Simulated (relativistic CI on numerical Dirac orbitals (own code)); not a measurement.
# Level scheme of Db27+

Computed by Dirac-Coulomb-Breit CI, orbitals from a KLI potential per configuration, model QED, unscaled Slater integrals (own radial code, finite nucleus).

Configuration list (outside the closed core [Kr] 4d10 4f14): 5s2.5p6.5d10, 5s2.5p6.5d9.5f, 5s2.5p6.5d9.6s, 5s2.5p6.5d9.5g, 5s2.5p5.5d10.5f, 5s2.5p6.5d9.6p, 5s2.5p5.5d10.5g, 5s.5p6.5d10.5f, 5s2.5p6.5d9.6d, 5s2.5p5.5d10.6s. Double excitations out of closed p, d and f shells are left out; levels of such configurations are missing from the list, as are those of other unlisted configurations, and high levels can miss mixing partners.

| No. | Configuration | Term | J | E (cm⁻¹) | % | Lifetime (s) |
| --- | --- | --- | --- | --- | --- | --- |
| 1 | 5s2.5p6.5d10 | 1S | 0 | 0 | 100 |  |
| 2 | 5s2.5p6.5d9.5f | 3P° | 0 | 1326456 | 100 |  |
| 3 | 5s2.5p6.5d9.5f | 3P° | 1 | 1343667 | 78 | 4.23e-09 |
| 4 | 5s2.5p6.5d9.5f | 3H° | 5 | 1367844 | 57 |  |
| 5 | 5s2.5p6.5d9.5f | 3D° | 2 | 1370397 | 53 | 1.71e-04 |
| 6 | 5s2.5p6.5d9.5f | 3F° | 3 | 1386791 | 58 | 7.54e-03 |
| 7 | 5s2.5p6.5d9.5f | 3G° | 4 | 1390842 | 49 | 1.49e-02 |
| 8 | 5s2.5p6.5d9.5f | 3H° | 6 | 1399182 | 100 | 2.54e-03 |
| 9 | 5s2.5p6.5d9.5f | 1D° | 2 | 1407268 | 52 | 1.54e-05 |
| 10 | 5s2.5p6.5d9.5f | 3F° | 4 | 1428454 | 64 | 1.03e-03 |
| 11 | 5s2.5p6.5d9.6s | 3D | 3 | 1439262 | 100 | 2.04e-05 |
| 12 | 5s2.5p6.5d9.5f | 3G° | 5 | 1439310 | 80 | 6.36e-04 |
| 13 | 5s2.5p6.5d9.5f | 1F° | 3 | 1446590 | 43 | 2.31e-04 |
| 14 | 5s2.5p6.5d9.6s | 1D | 2 | 1449604 | 56 | 4.03e-08 |
| 15 | 5s2.5p6.5d9.5f | 3D° | 1 | 1479483 | 75 | 3.99e-12 |
| 16 | 5s2.5p6.5d9.5f | 3H° | 4 | 1554390 | 80 | 9.67e-06 |
| 17 | 5s2.5p6.5d9.5f | 1D° | 2 | 1565275 | 46 | 3.50e-06 |
| 18 | 5s2.5p6.5d9.5f | 3D° | 2 | 1591731 | 47 | 1.83e-06 |
| 19 | 5s2.5p6.5d9.5f | 3G° | 3 | 1596429 | 72 | 3.05e-06 |
| 20 | 5s2.5p6.5d9.5f | 1H° | 5 | 1608183 | 43 | 8.11e-06 |
| 21 | 5s2.5p6.5d9.5f | 3D° | 3 | 1625649 | 34 | 6.02e-07 |
| 22 | 5s2.5p6.5d9.5f | 3G° | 4 | 1629058 | 47 | 5.78e-06 |
| 23 | 5s2.5p6.5d9.6s | 3D | 1 | 1632592 | 100 | 6.15e-07 |
| 24 | 5s2.5p6.5d9.6s | 3D | 2 | 1639457 | 56 | 3.10e-08 |
| 25 | 5s2.5p6.5d9.6p | 3P° | 2 | 1779517 | 52 | 5.09e-11 |
| 26 | 5s2.5p6.5d9.6p | 3F° | 3 | 1786850 | 46 | 4.64e-11 |
| 27 | 5s2.5p6.5d9.5f | 1P° | 1 | 1830291 | 91 | 1.30e-13 |
| 28 | 5s2.5p6.5d9.6p | 3F° | 2 | 1975328 | 77 | 4.69e-11 |
| 29 | 5s2.5p6.5d9.6p | 3D° | 1 | 1997617 | 47 | 3.70e-13 |
| 30 | 5s2.5p6.5d9.6p | 3F° | 4 | 2225114 | 100 | 3.93e-12 |
| 31 | 5s2.5p6.5d9.6p | 1D° | 2 | 2230887 | 49 | 4.31e-12 |
| 32 | 5s2.5p6.5d9.6p | 1P° | 1 | 2231532 | 59 | 5.57e-13 |
| 33 | 5s2.5p6.5d9.6p | 3D° | 3 | 2244347 | 72 | 3.82e-12 |
| 34 | 5s2.5p6.5d9.6p | 3P° | 0 | 2404348 | 100 | 4.32e-12 |
| 35 | 5s2.5p6.5d9.6p | 3D° | 1 | 2422513 | 45 | 2.64e-12 |
| 36 | 5s2.5p6.5d9.6p | 3F° | 3 | 2424051 | 53 | 3.96e-12 |
| 37 | 5s2.5p6.5d9.6p | 3D° | 2 | 2434497 | 54 | 3.89e-12 |
| 38 | 5s2.5p5.5d10.5f | 3D | 1 | 2678677 | 54 | 9.20e-12 |
| 39 | 5s2.5p6.5d9.5g | 3D | 2 | 2711453 | 41 | 6.37e-12 |
| 40 | 5s2.5p6.5d9.6d | 3P | 1 | 2728296 | 45 | 1.21e-12 |
| 41 | 5s2.5p6.5d9.6d | 3G | 4 | 2740751 | 51 | 1.25e-12 |
| 42 | 5s2.5p6.5d9.6d | 3D | 2 | 2746323 | 50 | 1.22e-12 |
| 43 | 5s2.5p6.5d9.5g | 3D | 3 | 2752803 | 19 | 2.97e-12 |
| 44 | 5s2.5p6.5d9.6d | 3F | 3 | 2753398 | 33 | 1.40e-12 |
| 45 | 5s2.5p5.5d10.5f | 3G | 4 | 2770941 | 41 | 1.43e-12 |

Energies count from the lowest computed level; ° marks odd parity; lifetimes are radiative, by E1, M1, E2, M2, E3 decay to levels of this space only; some are left blank where a channel outside the calculation adds to the decay or the decay crosses a small, uncertain gap.

The mean weight of the leading LS term, summed over parents, in these 45 levels is 61 %, and that of the leading jj configuration (from the same eigenvectors) 91 %, so jj coupling describes them better and the LS labels are nominal.

At this charge energies of transitions that change n are usually good to better than 1 %, and those within a shell (Δn = 0) to a few per cent.

LS names give the leading component of a level, which can be under half, so a name can repeat, a term be missing and a line seem to break the LS rules.

The run behind this needed 1.5 s (wall time) on one thread of Arm Neoverse N1. The host was shared with other jobs.
